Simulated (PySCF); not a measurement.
Molfile (atoms numbered from 1):
```
C4H6F4Si
     RDKit          3D

 15 14  0  0  0  0  0  0  0  0999 V2000
   -2.5013   -0.3937    0.7730 C   0  0  0  0  0  0  0  0  0  0  0  0
   -1.5322    0.4539   -0.6166 Si  0  0  0  0  0  4  0  0  0  0  0  0
    0.2654   -0.1747   -0.4729 C   0  0  0  0  0  0  0  0  0  0  0  0
    0.3941   -1.4937   -0.6949 F   0  0  0  0  0  0  0  0  0  0  0  0
    1.3469    0.5347   -0.1736 C   0  0  0  0  0  0  0  0  0  0  0  0
    2.7231   -0.0464   -0.0637 C   0  0  0  0  0  0  0  0  0  0  0  0
    3.1449   -0.6247   -1.2006 F   0  0  0  0  0  0  0  0  0  0  0  0
    3.6294    0.8985    0.2374 F   0  0  0  0  0  0  0  0  0  0  0  0
    2.8229   -0.9818    0.8971 F   0  0  0  0  0  0  0  0  0  0  0  0
   -2.4250   -1.4759    0.6988 H   0  0  0  0  0  0  0  0  0  0  0  0
   -2.1284   -0.1039    1.7524 H   0  0  0  0  0  0  0  0  0  0  0  0
   -3.5548   -0.1335    0.7307 H   0  0  0  0  0  0  0  0  0  0  0  0
   -1.4676    1.9086   -0.4698 H   0  0  0  0  0  0  0  0  0  0  0  0
   -1.9959    0.0491   -1.9442 H   0  0  0  0  0  0  0  0  0  0  0  0
    1.2741    1.5916    0.0082 H   0  0  0  0  0  0  0  0  0  0  0  0
  1  2  1  0
  2  3  1  0
  3  4  1  0
  3  5  2  0
  5  6  1  0
  6  7  1  0
  6  8  1  0
  6  9  1  0
  1 10  1  0
  1 11  1  0
  1 12  1  0
  2 13  1  0
  2 14  1  0
  5 15  1  0
M  END
```

Computational details: shieldings: GIAO PBE0/pcSseg-1, geometry: GFN2-xTB, in PySCF 2.14.0 with density-fitted response routines (averaged over atoms made equivalent by symmetry, fast rotation or ring inversion, a single conformation, gas phase, non-relativistic).

Q: List the cross peaks expected in HSQC, COSY and HMBC spectra.

A: 

HSQC (one-bond C–H):
```tsv
δH	δC
5.64 (H15)	121.8 (C5)
0.49 (H10/H11/H12)	-7.2 (C1)
```

COSY cross peaks (H two or three bonds apart, from the bond graph; peaks can be absent where the dihedral angle is near 90°):
```tsv
δH	δH
4.39 (H13/H14)	0.49 (H10/H11/H12)
```

HMBC (two and three bonds, from the bond graph):
```tsv
δH	δC
5.64 (H15)	186.6 (C3), 131.0 (C6)
4.39 (H13/H14)	186.6 (C3), 121.8 (C5), -7.2 (C1)
0.49 (H10/H11/H12)	186.6 (C3)
```

Referencing at the same level of theory: TMS for ¹H (31.72 ppm), ¹³C (186.93 ppm).

Shifts are as computed. Against solution values, carbons near 30 ppm lie about +3 ppm off and those near 130 ppm about +5 ppm. Of 1309 compounds with measured shifts, 239 miss one by over three times the rms of a fit or turn the order of signals round; such compounds aren't used in these exercises.

The PBE0/pcSseg-1 NMR shielding run behind this (15 atoms in its input) took 67 s on one thread of Arm Neoverse N1, with a peak memory of 0.83 GiB. The host was shared with other jobs.
